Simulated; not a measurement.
Results of a calculation; reference values are marked as such.
Correlation energies from several functionals, in hartree. Species: Rn71+ [Ne] 3s2 3p3; Si4+ [Ne]; Ne3+ [He] 2s2 2p3; At2+ [Hg] 6p3; Cs [Xe] 6s1. Code: a radial shooting solver on a logarithmic mesh with Libxc functionals. Model: non-relativistic Kohn-Sham, exchange-only LDA, spin-polarised, spherical densities, point nucleus. Every spin shell is full or empty, so the densities are truly spherical. Functionals are evaluated on that one density, not self-consistently.

[
 {"functional": "PW92", "Rn71+": "-2.0080", "Si4+": "-0.87605", "Ne3+": "-0.50939", "At2+": "-8.7612", "Cs": "-5.2552"},
 {"functional": "PZ", "Rn71+": "-2.0035", "Si4+": "-0.87339", "Ne3+": "-0.50047", "At2+": "-8.7677", "Cs": "-5.2559"},
 {"functional": "Wigner", "Rn71+": "-0.76110", "Si4+": "-0.53524", "Ne3+": "-0.28101", "At2+": "-4.4374", "Cs": "-2.9006"},
 {"functional": "LYP", "Rn71+": "-0.77982", "Si4+": "-0.42882", "Ne3+": "-0.22665", "At2+": "-4.5287", "Cs": "-2.7793"},
 {"functional": "PW91", "Rn71+": "-0.83691", "Si4+": "-0.43287", "Ne3+": "-0.22456", "At2+": "-5.5393", "Cs": "-3.1876"},
 {"functional": "AM05", "Rn71+": "-1.8298", "Si4+": "-0.79092", "Ne3+": "-0.45550", "At2+": "-8.2675", "Cs": "-4.9014"},
 {"functional": "TPSS", "Rn71+": "-0.67217", "Si4+": "-0.39252", "Ne3+": "-0.20392", "At2+": "-5.1571", "Cs": "-2.9525"},
 {"functional": "r2SCAN", "Rn71+": "-0.70175", "Si4+": "-0.38190", "Ne3+": "-0.20240", "At2+": "-5.2106", "Cs": "-2.9710"},
 {"functional": "B95", "Rn71+": "-1.1510", "Si4+": "-0.46902", "Ne3+": "-0.23341", "At2+": "-6.4270", "Cs": "-3.6103"}
]

Timing: 5 timed runs behind this took 0.05 to 0.2 s of wall time each (median 0.07 s), on one thread (processor not recorded).
